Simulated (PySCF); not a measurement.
Compound: cis-Si(SMe2)2Cl4, C₄H₁₂Cl₄S₂Si.
Structure used (PBE0-D3(BJ)/def2-SVP), in Å, numbered top down from 1:
```xyz
23
C4H12Cl4S2Si angstrom
Si    -0.8454    0.0321   -0.8396
S     -0.6335   -0.0560    1.7188
C     -1.6956   -1.4159    2.2364
C     -1.6247    1.3184    2.3302
H     -2.6474   -1.3659    1.6885
H     -1.8537   -1.3407    3.3211
H     -1.1772   -2.3489    1.9919
H     -2.5792    1.3518    1.7858
H     -1.7843    1.1808    3.4085
H     -1.0612    2.2390    2.1448
Cl    -0.6560    0.0860   -2.9501
S      1.7123    0.0065   -0.6292
C      2.2882    1.3914   -1.6266
C      2.2693   -1.3440   -1.6826
H      1.7466    1.4034   -2.5834
H      3.3706    1.2832   -1.7806
H      2.0739    2.3095   -1.0696
H      1.7423   -1.2971   -2.6464
H      3.3565   -1.2577   -1.8160
H      2.0221   -2.2813   -1.1730
Cl    -2.9570    0.0509   -0.6510
Cl    -0.5836    2.1522   -0.5419
Cl    -0.6257   -2.1078   -0.6578
```

The closed-shell ground state was solved at several levels (PySCF, density fitting, gas phase, non-relativistic).

```tsv
level	basis functions	total energy (Eh)	HOMO (eV)	LUMO (eV)	gap (eV)	dipole (D)
wB97X-D/def2-SVPD	362	-3085.4503	-9.39	0.07	9.46	5.37
wB97X-D/pcSseg-1	296	-3086.2853	-9.60	0.03	9.63	5.82
```

Estimate the row for PBE0/pcSseg-1, a basis of 296 functions; the other rows only guide the guess.

Total energy -3085.1552 Eh, HOMO -7.76 eV, LUMO -1.62 eV, gap 6.14 eV, dipole 5.76 D.

Over all these levels, which gives the widest orbital gap and which the narrowest?

wB97X-D/pcSseg-1 (range-separated hybrid) has the widest, 9.63 eV, and PBE0/pcSseg-1 (global hybrid, 25 % exact exchange) the narrowest, 6.14 eV. The two share the basis. From the narrowest to the widest the HOMO moves by -1.84 eV and the LUMO by +1.65 eV.

How far do the dipole and the HOMO energy spread over the levels?

The dipole runs from 5.37 to 5.82 D (mean 5.65 D) and the HOMO from -9.60 to -7.76 eV.

wB97X-D is run here without its empirical dispersion term; that term would change no orbital, density or response property at a fixed geometry.

Wall-clock times with 23 atoms in the input: PBE0/pcSseg-1 NMR shielding, 43 s; wB97X-D/pcSseg-1 NMR shielding, 44 s; TDDFT wB97X-D/def2-SVPD, 76 s. They ran on 2 threads of AMD EPYC 9R45. This isn't a like-for-like benchmark. The hosts were shared with other jobs, which can slow a run.
